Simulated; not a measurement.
The numbers below are computed, except where a source is named.
All-electron atom: Fm C in 1s1. Level of theory: Dirac Kohn-Sham, PBE, spin-unpolarised, spherical densities, finite nucleus; Fermi nuclear charge, rms radius 5.89 fm (estimated from 0.836 A^(1/3) + 0.57 fm) (a radial shooting solver on a logarithmic mesh with Libxc functionals).

Radial electron density D(r) = 4 pi r^2 rho(r):

r (bohr),D(r) (e/bohr)
0.001046,15.30
0.001151,17.12
0.001257,18.94
0.001384,21.10
0.001511,23.23
0.001663,25.74
0.001816,28.19
0.001999,31.03
0.002183,33.77
0.002403,36.88
0.002624,39.84
0.002888,43.13
0.003154,46.16
0.003472,49.44
0.003791,52.35
0.004173,55.35
0.004557,57.85
0.005016,60.22
0.005477,61.97
0.006029,63.33
0.006584,63.97
0.007247,63.92
0.007914,63.14
0.008711,61.43
0.009513,59.07
0.01047,55.65
0.01143,51.81
0.01259,46.96
0.01374,42.06
0.01513,36.39
0.01652,31.11
0.01819,25.46
0.01986,20.58
0.02186,15.75
0.02387,11.90
0.02628,8.401
0.02869,5.854
0.03158,3.752
0.03449,2.372
0.03796,1.353
0.04146,0.7610
0.04563,0.3775
0.04983,0.1844
0.05485,0.07731
0.0599,0.03190
0.06593,0.01092
0.072,0.003679
0.07925,0.0009882
0.08654,0.0002607

D(r) has 1 maximum, at r = 0.00685 bohr.

The run behind this took 0.02 s of wall time on one thread (processor not recorded).
